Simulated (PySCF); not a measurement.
Job file and geometry (Å, from PBE0-D3(BJ)/def2-SVP) of an NMR shielding run on SMILES FC(F)(F)[C@@H]1CC[CH2][GeH2][CH2]1, C₆H₁₁F₃Ge, GIAO WP04/pcSseg-1 NMR shielding, non-relativistic, gas phase in PySCF; density fitting, a coarse starting grid and PySCF grid level 2 are the driver's defaults:

```
$ OMP_NUM_THREADS=1 python probes_run.py task.json out

{"job": {"kind": "nmr", "xc": "WP04", "basis": "pcSseg-1", "pop": false}, "charge": 0, "multiplicity": 1}
F      2.615883    -0.677374    -1.248028
C      1.880166     0.359992    -0.831835
F      1.023844     0.655636    -1.823903
F      2.705878     1.406615    -0.712301
C      1.181474     0.060934     0.479804
C      0.436434    -1.282503     0.453356
C     -0.762243    -1.407220    -0.490755
C     -1.952072    -0.515323    -0.131908
Ge    -1.421966     1.365410     0.044961
C      0.328586     1.249303     0.941513
H      2.022730    -0.052877     1.185939
H      0.102501    -1.484709     1.486039
H      1.164853    -2.071069     0.210354
H     -1.083718    -2.462731    -0.481054
H     -0.440584    -1.206992    -1.525102
H     -2.757817    -0.619256    -0.874673
H     -2.377649    -0.824436     0.838210
H     -1.339495     2.079073    -1.315925
H     -2.403748     2.140331     0.949302
H      0.111818     1.119288     2.013717
H      0.892124     2.189623     0.850855
```

Task: What does the program print?

Result: 
```
coarse grid: 81592 points
cycle   1  E = -2633.4809056559  dE =  5.309e-01  |g| = 1.443e+00  |ddm| = 4.195e+00
cycle   2  E = -2633.0166556944  dE =  4.642e-01  |g| = 2.213e+00  |ddm| = 1.969e+00
cycle   3  E = -2633.8088531018  dE = -7.922e-01  |g| = 1.427e-01  |ddm| = 1.272e+00
cycle   4  E = -2633.8119890511  dE = -3.136e-03  |g| = 7.611e-02  |ddm| = 1.654e-01
cycle   5  E = -2633.8132179524  dE = -1.229e-03  |g| = 2.086e-02  |ddm| = 7.415e-02
cycle   6  E = -2633.8133107162  dE = -9.276e-05  |g| = 3.897e-03  |ddm| = 2.070e-02
cycle   7  E = -2633.8133133780  dE = -2.662e-06  |g| = 9.937e-04  |ddm| = 4.276e-03
final grid: 174192 points
cycle   8  E = -2633.8134129379  dE = -2.720e-07  |g| = 1.313e-03  |ddm| = 5.818e-03
cycle   9  E = -2633.8134125170  dE =  4.209e-07  |g| = 1.854e-03  |ddm| = 2.566e-03
cycle  10  E = -2633.8134133308  dE = -8.138e-07  |g| = 1.589e-04  |ddm| = 1.529e-03
cycle  11  E = -2633.8134133346  dE = -3.812e-09  |g| = 2.500e-05  |ddm| = 1.301e-04
cycle  12  E = -2633.8134133347  dE = -9.231e-11  |g| = 8.472e-06  |ddm| = 2.116e-05
converged SCF energy = -2633.8134133347

GIAO shielding tensors (ppm)
atom      isotropic    diamagn.    paramagn.     s11        s22        s33       span
  0 F      260.563     476.076    -215.513    164.874    266.452    350.362    185.488
  1 C       32.711     247.413    -214.702     26.488     27.327     44.317     17.829
  2 F      255.758     481.788    -226.030    170.975    262.808    333.491    162.516
  3 F      256.317     474.866    -218.549    160.990    252.996    354.966    193.976
  4 C      128.897     252.650    -123.753    119.975    125.412    141.302     21.327
  5 C      141.799     249.798    -108.000    136.193    141.302    147.901     11.708
  6 C      147.802     248.635    -100.833    140.431    149.693    153.282     12.852
  7 C      159.313     252.460     -93.147    149.622    157.248    171.067     21.445
  8 Ge    1422.676    2760.829   -1338.154   1359.297   1426.346   1482.384    123.087
  9 C      160.238     253.181     -92.943    151.060    156.163    173.491     22.431
 10 H       29.190      30.848      -1.658     26.428     26.937     34.204      7.775
 11 H       30.416      32.509      -2.092     26.855     28.549     35.845      8.990
 12 H       29.694      30.950      -1.256     24.922     28.693     35.467     10.545
 13 H       29.936      29.085       0.851     24.174     28.353     37.282     13.108
 14 H       29.742      32.620      -2.878     26.345     29.479     33.403      7.058
 15 H       30.577      29.158       1.419     25.723     27.925     38.082     12.359
 16 H       30.809      30.911      -0.102     26.403     28.770     37.252     10.849
 17 H       27.850      29.863      -2.014     21.591     24.059     37.899     16.308
 18 H       28.179      29.121      -0.943     22.265     22.537     39.734     17.469
 19 H       30.729      31.845      -1.116     26.144     28.777     37.266     11.122
 20 H       30.309      30.612      -0.303     25.104     29.099     36.724     11.619
```

Task: Turn these shieldings into chemical shifts. Shifts are taken against calculated references (same method and geometry level): 19F (176.96 ppm) vs CFCl3; 13C (172.44 ppm) and 1H (31.56 ppm) against TMS; GeMe4 for 73Ge (1276.28 ppm).

Result: Averaging equivalent atoms: F 0/2/3: -80.6; C 1: 139.7; C 4: 43.5; C 5: 30.6; C 6: 24.6; C 7: 13.1; C 9: 12.2; Ge 8: -146; H 17: 3.71; H 18: 3.39; H 10: 2.37; H 12: 1.87; H 14: 1.82; H 13: 1.63; H 20: 1.25; H 11: 1.15; H 15: 0.99; H 19: 0.83; H 16: 0.76 ppm. Unscaled 19F shifts against computed CFCl3 carry errors that often reach 10 to 50 ppm.

Relativistic effects, spin–orbit coupling among them, are left out; they matter for Ge and for the light atoms bonded to it.

Size and cost of the density-fitted run: 249 basis functions, 51 s wall time on 1 thread of an Arm Neoverse V2, shared host; peak memory 1.4 GiB.
